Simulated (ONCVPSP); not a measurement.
**Plane-wave convergence, ONCV potential for At (Z = 85)**

- Element: astatine
- Generator: ONCVPSP 4.0.1
- Type: optimised norm-conserving Vanderbilt (ONCV)
- Functional: PBE
- Relativity: scalar-relativistic
- Frozen core: [Xe]
- Valence charge: 31
- Reference configuration: 4f14 5d10 6s2 6p4 (charge +1)
- Partial waves: 6s: rc 1.70 bohr, ncon 5, nbas 8, qcut 3 1/bohr, 2 projectors, debl 1.9 Ha; 6p: rc 2.25 bohr, ncon 4, nbas 9, qcut 3.5 1/bohr, 2 projectors, debl 3.5 Ha; 5d: rc 1.65 bohr, ncon 4, nbas 9, qcut 7.4 1/bohr, 2 projectors, debl 2.9 Ha; 4f: rc 0.55 bohr, ncon 4, nbas 8, qcut 31.1 1/bohr, 2 projectors, debl 2.4 Ha
- Local potential: polynomial inside 0.55 bohr (lpopt 5, dvloc0 1 Ha)
- Core correction: none

In the f channel the program set the typed energies aside and used -7.479, 0.250 Ha.

Question: For each optimised wave give the share of its norm inside rc, the residual kinetic energy above qcut (Ha) and the cutoffs (Ha) for errors of 10, 1, 0.1 and 0.01 mHa per electron.

Answer:

| wave | norm inside rc | residual KE | 10 mHa | 1 mHa | 0.1 mHa | 0.01 mHa |
| --- | --- | --- | --- | --- | --- | --- |
| 6s | 0.382 | 3.5e-02 | 10.1 | 43.8 | 57.3 | 64.9 |
| s projector 2 | 0.071 | 5.2e-02 | 15.8 | 63.2 | 76.6 | 85.0 |
| 6p | 0.438 | 1.6e-03 | 3.4 | 7.5 | 45.9 | 55.1 |
| p projector 2 | 0.090 | 5.0e-02 | 8.3 | 36.6 | 64.9 | 72.3 |
| 5d | 0.896 | 2.8e-04 | 21.3 | 25.2 | 46.3 | 111.5 |
| d projector 2 | 0.062 | 1.7e-04 | 19.1 | 24.2 | 29.3 | 61.1 |
| 4f | 0.802 | 3.0e-05 | 383.3 | 428.4 | 462.6 | 814.3 |
| f projector 2 | 0.008 | 2.0e-06 | 287.0 | 360.3 | 414.9 | 457.3 |

The occupied waves need 428 Ha and 463 Ha for 1 and 0.1 mHa. Rows with under 1 % of the norm inside rc give no meaningful cutoff. Note: ghosts flagged at negative energy: s at -902.8 eV, s at -153.6 eV, p at -829.2 eV, d at -1572.8 eV, p at -0.48 eV; no localised positive-energy state flagged. A true bound ghost makes a file unfit for plane-wave use.

The ONCVPSP run behind this took 5.7 s of wall time on one thread (processor not recorded). Command: `oncvpsp.x < At.dat > At.out`.
